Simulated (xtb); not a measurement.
xtb input:

```bash
xtb mol.xyz --gfn 2 --sp --chrg -1 --uhf 0
```
mol.xyz:
```
15

C     -2.77209132    -0.31085447    -0.28099720
C     -1.36791938    -0.63139181    -0.80170328
C     -0.25304707    -0.18896619     0.14543342
C      1.17219421    -0.46185259    -0.31180184
C      2.35081588     0.39469371     0.45889140
O      1.89151144     1.39919134     1.00945101
H     -2.95656796    -0.81345561     0.67316922
H     -3.55627589    -0.62273210    -0.97936313
H     -2.88408424     0.76319618    -0.10814364
H     -1.29089335    -1.70866679    -0.99160811
H     -1.22256291    -0.14594311    -1.77382174
H     -0.41469700    -0.66085188     1.12423451
H     -0.32904127     0.89098962     0.32997843
H      1.43696604    -1.52357098    -0.24003625
H      1.30535134    -0.18226774    -1.36895251
```

Task: What final total energy does it print?

Result: -19.44978 Eh (GFN2-xTB).

It need not be the lowest isomer of its formula. Whether it binds its extra electron was not tested at this geometry.
